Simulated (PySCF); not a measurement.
**How the method moves the HOMO and LUMO of `COB(C#N)OC`**

C₃H₆BNO₂.
Numbering: `[CH3:1][O:2][B:3]([C:4]#[N:5])[O:6][CH3:7]` (hydrogens: H8, H9, H10 on C1; H11, H12, H13 on C7)

Cartesian coordinates in Å at the PBE0-D3(BJ)/def2-SVP level; atoms count from 1:
```
atom  x, y, z in Å
C1    -2.4397   -0.3177    0.0659
O2    -1.1645   -0.8894    0.2030
B3    -0.0014   -0.2206    0.1549
C4     0.0144    1.3423   -0.0135
N5     0.0264    2.4947   -0.1381
O6     1.1484   -0.9056    0.2558
C7     2.4363   -0.3471    0.2224
H8    -2.9001   -0.6682   -0.8710
H9    -3.0706   -0.6456    0.9044
H10   -2.4072    0.7838    0.0536
H11    3.0186   -0.8378   -0.5720
H12    2.9393   -0.5305    1.1840
H13    2.4192    0.7384    0.0324
```

Basis pcSseg-1 throughout (PySCF), one geometry. The structure is a single PBE0-D3(BJ)/def2-SVP conformer in the gas phase; no vibrational or solvent corrections.

Task: How do the orbital energies, the gap and the dipole change with the method?

Result: 
| method | kind | HOMO (eV) | LUMO (eV) | gap (eV) | μ (D) | SCF cycles |
| --- | --- | --- | --- | --- | --- | --- |
| BLYP | GGA | -7.06 | -1.83 | 5.24 | 1.50 | 16 |
| KT2 | GGA | -7.31 | -1.99 | 5.32 | 1.47 | 15 |
| LDA | LDA | -7.32 | -2.25 | 5.07 | 1.49 | 15 |
| B97-2 | global hybrid | -8.46 | -1.08 | 7.37 | 1.38 | 14 |
| PBE0 | global hybrid | -8.71 | -1.04 | 7.67 | 1.37 | 14 |
| CAM-B3LYP | range-separated hybrid | -10.12 | 0.14 | 10.26 | 1.32 | 13 |
| BHandHLYP | global hybrid | -10.18 | 0.04 | 10.22 | 1.26 | 13 |
| HF | Hartree–Fock | -12.58 | 2.73 | 15.31 | 1.15 | 12 |

The HOMO spans 5.52 eV, from BLYP down to HF, and the gap runs from 5.07 eV (LDA) to 15.31 eV (HF). Over the methods BLYP (0 %), KT2 (0 %), LDA (0 %), B97-2 (21 %), PBE0 (25 %), BHandHLYP (50 %), HF (100 %), a straight line through the gap against the share of exact exchange rises by 1.01 eV for each 10 % (correlation coefficient 1.000). The dipole ranges from 1.15 D (HF) to 1.50 D (BLYP). This basis has no diffuse functions.

Run times: 8 timed runs behind this (inputs of 13 atoms) needed 5.9 to 19 s of wall time each (median 14 s), on one thread of Arm Neoverse V1. Of these: HF/pcSseg-1 NMR shielding, 5.9 s; BHandHLYP/pcSseg-1 NMR shielding, 11 s; PBE0/pcSseg-1 NMR shielding, 12 s; LDA/pcSseg-1 NMR shielding, 16 s; KT2/pcSseg-1 NMR shielding, 19 s; BLYP/pcSseg-1 NMR shielding, 19 s. Each time covers all that its run computed. The hosts were shared with other jobs, which can slow a run.
